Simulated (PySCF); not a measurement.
Lewis adducts of In(F)3. Isolated molecules, 0 K electronic values unless said otherwise. One relaxed conformer stands for each flexible species; it need not be the lowest. Strings in code marks are SMILES.

Level of theory: B3LYP-D3(BJ)/def2-TZVP // PBE0-D4/def2-SVP run with PySCF. All candidates: neutral, multiplicity 1. B3LYP has the VWN-RPA correlation part, as in Gaussian. Delta-SCF ions had no search for a lower state. 

```json
{
 "vertical ionisation energy (Delta-SCF)": "11.54 eV",
 "HOMO–LUMO gap": "6.78 eV",
 "LUMO": "-2.46 eV"
}
```

Task: Name which member has these values.
(A) [In(F)3(N(CH3)3)]
(B) [In(F)3(O(CH3)2)]
(C) [In(F)3(H2O)]
(D) [In(F)3(CH3OH)]

Result: B, [In(F)3(O(CH3)2)]. The others give [In(F)3(CH3OH)]: 12.10 eV, 7.08 eV, -2.73 eV; [In(F)3(H2O)]: 12.76 eV, 7.36 eV, -2.90 eV; [In(F)3(N(CH3)3)]: 10.72 eV, 6.58 eV, -2.11 eV
